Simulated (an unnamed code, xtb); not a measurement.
One start, two levels: SiH(CH3)3, start shape: square pyramidal with the centre at the apex.

```xyz
14

Si     0.2229     0.8555     0.2455
H     -0.0232     1.3934    -1.0007
C     -1.5778     0.6362     0.1474
H     -1.8139    -0.0925    -0.6281
H     -1.9538     0.2801     1.1065
H     -2.0478     1.5893    -0.0952
C      0.0726    -0.8587     0.8280
H     -0.2682    -1.4927     0.0094
H      1.0427    -1.2101     1.1792
H     -0.6472    -0.9035     1.6453
C      1.5492     0.0689    -0.7151
H      2.5149     0.4466    -0.3791
H      1.5117    -1.0109    -0.5708
H      1.4178     0.2983    -1.7725
```
Charge 0, spin multiplicity 1.

With GFN2-xTB as run in xtb 6.7.1 the first stationary point (minimum) lies 143.5 kcal/mol below the start; the intended bonds are there, in a shape that is tetrahedral; point group C3v.

What does PBE0/def2-TZVP, restricted as run in the unnamed code give from the same start?

The same connectivity: the first stationary point (minimum) lies 180.3 kcal/mol below the start; the intended bonds are there, in a shape that is tetrahedral; point group C3v.
Bond lengths (Å): Si1–H2 1.495, Si1–C3 1.875, Si1–C7 1.875, Si1–C11 1.875, C3–H4 1.094, C3–H5 1.093, C3–H6 1.093, C7–H8 1.094, C7–H9 1.093, C7–H10 1.093, C11–H12 1.093, C11–H13 1.094, C11–H14 1.093; angles (°): H2–Si1–C3 108.5, H2–Si1–C7 108.5, H2–Si1–C11 108.5, C3–Si1–C7 110.5, C3–Si1–C11 110.4, C7–Si1–C11 110.5, Si1–C3–H4 111.0, Si1–C3–H5 111.1, Si1–C3–H6 111.1, H4–C3–H5 107.8, H4–C3–H6 107.8, H5–C3–H6 107.8, Si1–C7–H8 111.0, Si1–C7–H9 111.1 (the first ones only).  Bonds are judged by distance (1.2 times the sum of covalent radii, 1.32 for bridging hydrogen, 1.5 where pieces are held stiffly; atoms across a flat four-ring of two O, N, S or halogen bridges, and doubly bridged s-block atoms, are not joined).
